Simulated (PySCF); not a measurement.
PySCF input (M06-2X/def2-TZVPD):

```python
from pyscf import gto, scf, dft

mol = gto.M(
    atom='''
    Si   -0.96272697    0.01639356   -0.05969868
    Cl    0.98761079   -0.01681728    0.06124173
    H    -1.63462977    1.31893689   -0.08644145
    H    -1.67657612   -1.26255284   -0.11888637
    ''',
    basis='def2-tzvpd',
    charge=1,
    spin=0,
    verbose=4,
)

mf = dft.RKS(mol, xc='m062x').density_fit(auxbasis='def2-universal-jkfit')
mf.grids.level = 4
mf.conv_tol = 1e-9
mf.max_cycle = 100
mf.max_memory = 1500
mf.kernel()
if not mf.converged:
    mf = mf.newton()
    mf.kernel(mf.make_rdm1())
mf.analyze()
```

Output:

```
PySCF version 2.14.0

[INPUT] verbose = 4
[INPUT] num. atoms = 4
[INPUT] num. electrons = 32
[INPUT] charge = 1
[INPUT] spin (= nelec alpha-beta = 2S) = 0
[INPUT] symmetry False subgroup None
[INPUT] Mole.unit = angstrom
[INPUT] Symbol           X                Y                Z      unit          X                Y                Z       unit  Magmom
[INPUT]  1 Si    -0.962726970000   0.016393560000  -0.059698680000 AA   -1.819290306032   0.030979338607  -0.112814155198 Bohr   0.0
[INPUT]  2 Cl     0.987610790000  -0.016817280000   0.061241730000 AA    1.866313910765  -0.031780053360   0.115730097095 Bohr   0.0
[INPUT]  3 H     -1.634629770000   1.318936890000  -0.086441450000 AA   -3.089002580361   2.492429497686  -0.163350666310 Bohr   0.0
[INPUT]  4 H     -1.676576120000  -1.262552840000  -0.118886370000 AA   -3.168269693786  -2.385879085392  -0.224662679244 Bohr   0.0

nuclear repulsion = 80.861467509178
number of shells = 41
number of NR pGTOs = 163
number of NR cGTOs = 107
basis = def2-tzvpd
ecp = {}

******** <class 'pyscf.df.df_jk.DFRKS'> ********
method = DFRKS
initial guess = minao
damping factor = 0
level_shift factor = 0
DIIS = <class 'pyscf.scf.diis.CDIIS'>
diis_start_cycle = 1
diis_space = 8
diis_damp = 0
SCF conv_tol = 1e-09
SCF conv_tol_grad = None
SCF max_cycles = 100
direct_scf = False
XC library pyscf.dft.libxc version 7.1.2
    S. Lehtola, C. Steigemann, M. J. T. Oliveira, and M. A. L. Marques,  SoftwareX 7, 1–5 (2018)
XC functionals = m062x
    Y. Zhao and D. G. Truhlar,  Theor. Chem. Acc. 120, 215 (2008)
    Y. Zhao and D. G. Truhlar,  Theor. Chem. Acc. 120, 215 (2008)
radial grids:
    Treutler-Ahlrichs [JCP 102, 346 (1995); DOI:10.1063/1.469408] (M4) radial grids

becke partition: Becke, JCP 88, 2547 (1988); DOI:10.1063/1.454033
pruning grids: <function nwchem_prune>
grids dens level: 4
symmetrized grids: False
atomic radii adjust function: <function treutler_atomic_radii_adjust>
small_rho_cutoff = 0
Set gradient conv threshold to 3.16228e-05
Initial guess from minao.
tot grids = 89024
******** <class 'pyscf.df.df.DF'> ********
auxbasis = def2-universal-jkfit
init E= -750.940286925725
  HOMO = -0.372214418790858  LUMO = -0.113589347186164  gap/eV = 7.03755
cycle= 1 E= -750.525059148976  delta_E= 0.415  |g|= 0.37  |ddm|= 1.44
  HOMO = -0.631434652329073  LUMO = -0.381047526021906  gap/eV = 6.81338
cycle= 2 E= -750.542336979963  delta_E= -0.0173  |g|= 0.359  |ddm|= 0.723
  HOMO = -0.647643121104625  LUMO = -0.329387841202255  gap/eV = 8.66017
cycle= 3 E= -750.577172136412  delta_E= -0.0348  |g|= 0.0478  |ddm|= 0.338
  HOMO = -0.63357416341394  LUMO = -0.317438555898214  gap/eV = 8.60249
cycle= 4 E= -750.577565270317  delta_E= -0.000393  |g|= 0.0106  |ddm|= 0.064
  HOMO = -0.634443646524886  LUMO = -0.316336088400714  gap/eV = 8.65615
cycle= 5 E= -750.577585255515  delta_E= -2e-05  |g|= 0.00237  |ddm|= 0.00985
  HOMO = -0.634120084326831  LUMO = -0.316519115916329  gap/eV = 8.64236
cycle= 6 E= -750.577586772397  delta_E= -1.52e-06  |g|= 0.000526  |ddm|= 0.00303
  HOMO = -0.634220397234525  LUMO = -0.316606197311902  gap/eV = 8.64272
cycle= 7 E= -750.577586840133  delta_E= -6.77e-08  |g|= 7.08e-05  |ddm|= 0.000427
  HOMO = -0.634228379738165  LUMO = -0.316609551869877  gap/eV = 8.64285
cycle= 8 E= -750.577586842561  delta_E= -2.43e-09  |g|= 1.48e-05  |ddm|= 0.00012
  HOMO = -0.634227542425275  LUMO = -0.316610309630903  gap/eV = 8.64281
cycle= 9 E= -750.577586842682  delta_E= -1.21e-10  |g|= 2.26e-06  |ddm|= 2.51e-05
  HOMO = -0.634227963131433  LUMO = -0.316610240858171  gap/eV = 8.64282
Extra cycle  E= -750.577586842683  delta_E= -9.09e-13  |g|= 1.08e-06  |ddm|= 3.75e-06
converged SCF energy = -750.577586842683
**** SCF Summaries ****
Total Energy =                        -750.577586842682877
Nuclear Repulsion Energy =              80.861467509177999
One-electron Energy =                -1189.909154951595156
Two-electron Energy =                  358.470100599734224
Two-electron Coulomb Energy =          408.103938417061443
DFT Exchange-Correlation Energy =      -49.633837817327247
HOMO-LUMO gap [eV] =                     8.642818447570882
**** MO energy ****
MO #1   energy= -102.905208465625  occ= 2
MO #2   energy= -67.3586009370525  occ= 2
MO #3   energy= -10.0681546998268  occ= 2
MO #4   energy= -7.78834066871925  occ= 2
MO #5   energy= -7.78617440258642  occ= 2
MO #6   energy= -7.7846659285004   occ= 2
MO #7   energy= -5.89315557751854  occ= 2
MO #8   energy= -4.20697480662572  occ= 2
MO #9   energy= -4.20143175750775  occ= 2
MO #10  energy= -4.19908911651496  occ= 2
MO #11  energy= -1.19230219188935  occ= 2
MO #12  energy= -0.866568793757438 occ= 2
MO #13  energy= -0.715778733060628 occ= 2
MO #14  energy= -0.715291693471089 occ= 2
MO #15  energy= -0.662689278119473 occ= 2
MO #16  energy= -0.634227963131433 occ= 2
MO #17  energy= -0.316610240858171 occ= 0
MO #18  energy= -0.214350064809583 occ= 0
MO #19  energy= -0.176581704677737 occ= 0
MO #20  energy= -0.143837128105703 occ= 0
MO #21  energy= -0.119772511114674 occ= 0
MO #22  energy= -0.106342583007728 occ= 0
MO #23  energy= -0.0955510023019436 occ= 0
MO #24  energy= -0.0945361085812498 occ= 0
MO #25  energy= -0.0829165221372502 occ= 0
MO #26  energy= -0.0611504358203074 occ= 0
MO #27  energy= -0.0584053128915368 occ= 0
MO #28  energy= -0.0414226873467433 occ= 0
MO #29  energy= -0.0243948152647865 occ= 0
MO #30  energy= 0.00476255693159899 occ= 0
MO #31  energy= 0.0298952634732084 occ= 0
MO #32  energy= 0.0310042051356593 occ= 0
MO #33  energy= 0.0379466207849676 occ= 0
MO #34  energy= 0.0418011854298368 occ= 0
MO #35  energy= 0.0621903819732122 occ= 0
MO #36  energy= 0.0716271035765491 occ= 0
MO #37  energy= 0.0810642836762533 occ= 0
MO #38  energy= 0.0823877491770243 occ= 0
MO #39  energy= 0.0986866183299799 occ= 0
MO #40  energy= 0.102012193228015  occ= 0
MO #41  energy= 0.144847506177056  occ= 0
MO #42  energy= 0.16412481093341   occ= 0
MO #43  energy= 0.205707924335164  occ= 0
MO #44  energy= 0.20951795493409   occ= 0
MO #45  energy= 0.214782250506145  occ= 0
MO #46  energy= 0.220297233319075  occ= 0
MO #47  energy= 0.251436065960937  occ= 0
MO #48  energy= 0.260601292894562  occ= 0
MO #49  energy= 0.270650955573858  occ= 0
MO #50  energy= 0.310168292897032  occ= 0
MO #51  energy= 0.377905965198382  occ= 0
MO #52  energy= 0.400235257439016  occ= 0
MO #53  energy= 0.436160450638341  occ= 0
MO #54  energy= 0.43761195841545   occ= 0
MO #55  energy= 0.446630611331035  occ= 0
MO #56  energy= 0.446731761114033  occ= 0
MO #57  energy= 0.458643455095566  occ= 0
MO #58  energy= 0.533363042140367  occ= 0
MO #59  energy= 0.535267696886412  occ= 0
MO #60  energy= 0.578144015931933  occ= 0
MO #61  energy= 0.782388449928805  occ= 0
MO #62  energy= 0.784074488345138  occ= 0
MO #63  energy= 0.824160409562669  occ= 0
MO #64  energy= 0.852369717698944  occ= 0
MO #65  energy= 0.86753945447763   occ= 0
MO #66  energy= 0.872391840331812  occ= 0
MO #67  energy= 0.911352036836184  occ= 0
MO #68  energy= 0.913201036536303  occ= 0
MO #69  energy= 0.951357341901385  occ= 0
MO #70  energy= 0.954490236348617  occ= 0
MO #71  energy= 1.04212373777327   occ= 0
MO #72  energy= 1.05003054784421   occ= 0
MO #73  energy= 1.09752188527545   occ= 0
MO #74  energy= 1.13919194329558   occ= 0
MO #75  energy= 1.26487176461724   occ= 0
MO #76  energy= 1.46323376372421   occ= 0
MO #77  energy= 1.55672887031738   occ= 0
MO #78  energy= 1.66673699101851   occ= 0
MO #79  energy= 1.66813256204717   occ= 0
MO #80  energy= 1.74215890623459   occ= 0
MO #81  energy= 1.74732465020739   occ= 0
MO #82  energy= 1.75373271813293   occ= 0
MO #83  energy= 1.75404354646623   occ= 0
MO #84  energy= 1.80396741368042   occ= 0
MO #85  energy= 1.86580652670109   occ= 0
MO #86  energy= 1.88201911884697   occ= 0
MO #87  energy= 1.91212441619757   occ= 0
MO #88  energy= 1.95641517476304   occ= 0
MO #89  energy= 1.9706776827666    occ= 0
MO #90  energy= 2.09795500333401   occ= 0
MO #91  energy= 2.13461966159066   occ= 0
MO #92  energy= 2.17905491734007   occ= 0
MO #93  energy= 2.21915041176685   occ= 0
MO #94  energy= 2.25267780955337   occ= 0
MO #95  energy= 2.27738371858292   occ= 0
MO #96  energy= 2.47371394424257   occ= 0
MO #97  energy= 2.56549876342918   occ= 0
MO #98  energy= 2.76504784467028   occ= 0
MO #99  energy= 2.80837462408477   occ= 0
MO #100 energy= 5.81854808094706   occ= 0
MO #101 energy= 6.08842884177547   occ= 0
MO #102 energy= 6.18782788987825   occ= 0
MO #103 energy= 10.3442530474047   occ= 0
MO #104 energy= 10.6271628621776   occ= 0
MO #105 energy= 10.6811596244548   occ= 0
MO #106 energy= 11.1382813987931   occ= 0
MO #107 energy= 25.1215061074252   occ= 0
 ** Mulliken pop on meta-lowdin orthogonal AOs  **
 ** Mulliken pop  **
pop of  0 Si 1s           1.99999
pop of  0 Si 2s           1.99968
pop of  0 Si 3s           1.11339
pop of  0 Si 4s           0.01204
pop of  0 Si 5s           0.00052
pop of  0 Si 6s           0.00059
pop of  0 Si 2px          1.99994
pop of  0 Si 2py          1.99995
pop of  0 Si 2pz          1.99987
pop of  0 Si 3px          0.62251
pop of  0 Si 3py          0.92795
pop of  0 Si 3pz          0.21658
pop of  0 Si 4px          0.01857
pop of  0 Si 4py          0.02300
pop of  0 Si 4pz          0.00420
pop of  0 Si 5px          0.00118
pop of  0 Si 5py          0.00072
pop of  0 Si 5pz          0.00022
pop of  0 Si 6px          0.00002
pop of  0 Si 6py          0.00003
pop of  0 Si 6pz          0.00000
pop of  0 Si 3dxy         0.01614
pop of  0 Si 3dyz         0.00007
pop of  0 Si 3dz^2        0.00368
pop of  0 Si 3dxz         0.01212
pop of  0 Si 3dx2-y2      0.00957
pop of  0 Si 4dxy         0.00664
pop of  0 Si 4dyz         0.00003
pop of  0 Si 4dz^2        0.00037
pop of  0 Si 4dxz         0.00163
pop of  0 Si 4dx2-y2      0.00193
pop of  0 Si 5dxy         0.00022
pop of  0 Si 5dyz         0.00000
pop of  0 Si 5dz^2        0.00018
pop of  0 Si 5dxz         0.00035
pop of  0 Si 5dx2-y2      0.00101
pop of  0 Si 4f-3         0.00108
pop of  0 Si 4f-2         0.00003
pop of  0 Si 4f-1         0.00077
pop of  0 Si 4f+0         0.00055
pop of  0 Si 4f+1         0.00018
pop of  0 Si 4f+2         0.00077
pop of  0 Si 4f+3         0.00188
pop of  1 Cl 1s           1.99999
pop of  1 Cl 2s           1.99975
pop of  1 Cl 3s           1.83038
pop of  1 Cl 4s           0.00164
pop of  1 Cl 5s           0.00072
pop of  1 Cl 6s           0.00017
pop of  1 Cl 2px          1.99997
pop of  1 Cl 2py          1.99998
pop of  1 Cl 2pz          1.99998
pop of  1 Cl 3px          1.47723
pop of  1 Cl 3py          1.90003
pop of  1 Cl 3pz          1.74787
pop of  1 Cl 4px          0.00647
pop of  1 Cl 4py          0.00629
pop of  1 Cl 4pz          0.00201
pop of  1 Cl 5px          0.00036
pop of  1 Cl 5py          0.00063
pop of  1 Cl 5pz          0.00061
pop of  1 Cl 6px          0.00069
pop of  1 Cl 6py          0.00021
pop of  1 Cl 6pz          0.00029
pop of  1 Cl 7px          0.00051
pop of  1 Cl 7py          0.00011
pop of  1 Cl 7pz          0.00012
pop of  1 Cl 3dxy         0.00717
pop of  1 Cl 3dyz         0.00003
pop of  1 Cl 3dz^2        0.00457
pop of  1 Cl 3dxz         0.01072
pop of  1 Cl 3dx2-y2      0.01519
pop of  1 Cl 4dxy         0.00171
pop of  1 Cl 4dyz         0.00001
pop of  1 Cl 4dz^2        0.00025
pop of  1 Cl 4dxz         0.00079
pop of  1 Cl 4dx2-y2      0.00087
pop of  1 Cl 5dxy         0.00033
pop of  1 Cl 5dyz         0.00000
pop of  1 Cl 5dz^2        0.00006
pop of  1 Cl 5dxz         0.00003
pop of  1 Cl 5dx2-y2      0.00010
pop of  1 Cl 4f-3         0.00059
pop of  1 Cl 4f-2         0.00001
pop of  1 Cl 4f-1         0.00002
pop of  1 Cl 4f+0         0.00022
pop of  1 Cl 4f+1         0.00046
pop of  1 Cl 4f+2         0.00049
pop of  1 Cl 4f+3         0.00101
pop of  2 H 1s            0.96720
pop of  2 H 2s            0.01002
pop of  2 H 3s            0.00075
pop of  2 H 2px           0.00238
pop of  2 H 2py           0.00618
pop of  2 H 2pz           0.00027
pop of  2 H 3px           0.00154
pop of  2 H 3py           0.00090
pop of  2 H 3pz           0.00036
pop of  3 H 1s            0.96720
pop of  3 H 2s            0.01002
pop of  3 H 3s            0.00075
pop of  3 H 2px           0.00251
pop of  3 H 2py           0.00604
pop of  3 H 2pz           0.00027
pop of  3 H 3px           0.00150
pop of  3 H 3py           0.00094
pop of  3 H 3pz           0.00036
 ** Mulliken atomic charges  **
charge of    0Si =      0.99984
charge of    1Cl =     -0.02064
charge of    2H =      0.01040
charge of    3H =      0.01040

WARN: System has nonzero charge 1; the dipole moment is origin-dependent.
Location of origin: [0. 0. 0.]

Dipole moment(X, Y, Z, Debye): -3.85826,  0.06569, -0.23931
```
